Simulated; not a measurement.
The same ligand exchange along the group B, Al, Ga, In.

Program: an electronic-structure code. Geometries: PBE0-D4/def2-TZVP. ΔE: electronic, gas phase. CCSD(T)/CBS adds triple-zeta CCSD(T) − MP2 to the extrapolated MP2 energy (def2 sets, frozen cores). This one scheme is used for every species. DFT in def2-TZVPP. def2 core potentials past Kr. For Ga, In outer-core shells are correlated without core-valence functions, which leaves a few kJ/mol of doubt a bond. Scalar relativity is left out up to krypton. One conformer a species, not always the lowest.

| reaction | r2SCAN-D4 (kcal/mol) | RPA@PBE/def2-TZVPP (kcal/mol) | ωB97M-V (kcal/mol) | HF/CBS(def2) (kcal/mol) |
| --- | --- | --- | --- | --- |
| `NB(Cl)Cl` + CH₃NH₂ → `CNB(Cl)Cl` + NH₃ | -2.8 | -3.0 | -2.7 | -0.6 |
| `[NH2][Al]([Cl])[Cl]` + CH₃NH₂ → `C[NH][Al]([Cl])[Cl]` + NH₃ | -0.1 | -0.5 | 0.0 | 1.6 |
| `[NH2][Ga]([Cl])[Cl]` + CH₃NH₂ → `C[NH][Ga]([Cl])[Cl]` + NH₃ | -1.0 | -1.4 | -0.6 | 1.3 |
| `[NH2][In]([Cl])[Cl]` + CH₃NH₂ → `C[NH][In]([Cl])[Cl]` + NH₃ | 0.3 | -0.1 | 0.4 | 1.7 |

Question: Give the CCSD(T)/CBS values in the same order. (Estimate.)

Answer: The calculation gave: -3.4, -0.3, -1.3, -0.5 kcal/mol.

Largest T1 diagnostic: 0.013, for `C[NH][In]([Cl])[Cl]`.

Wall-clock times of runs on species here (4 to 9 atoms): PBE0-D4/def2-TZVPP single point (10 runs), 0.46 to 4.7 s each; PBE0-D4/def2-TZVP vibrational analysis (10 runs), 7.5 s to 2.7 min each. They ran on 2 to 4 threads of various AMD EPYC and Arm Neoverse processors (where recorded). Some hosts were shared, and the program was a development build.
